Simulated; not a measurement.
Input for the program:
Input:
```yaml
crystal:
  periodic: [false, false, false]
  atoms:
    - {symbol: Ge, position_ang: [-0.00000000, -0.00000000, -0.33477338]}
    - {symbol: O, position_ang: [0.00000000, 0.00000000, 1.33909353]}
basis:
  gaussian:
    orbitals: def2-TZVP
hamiltonian:
  xc: {name: wB97M-V}
magnetization: {spin_polarized: true, initial_magnetization: 2}
```

Problem. What does this run give for the number of basis functions, <S^2>, total energy?

Solution. The input sets two unpaired electrons, so these values are for triplet GeO, an excited state; the ground state is a closed-shell singlet.
| Property | Value |
|---|---|
| number of basis functions | 79 |
| <S^2> | 2.007 |
| total energy | -2151.9950 Eh |
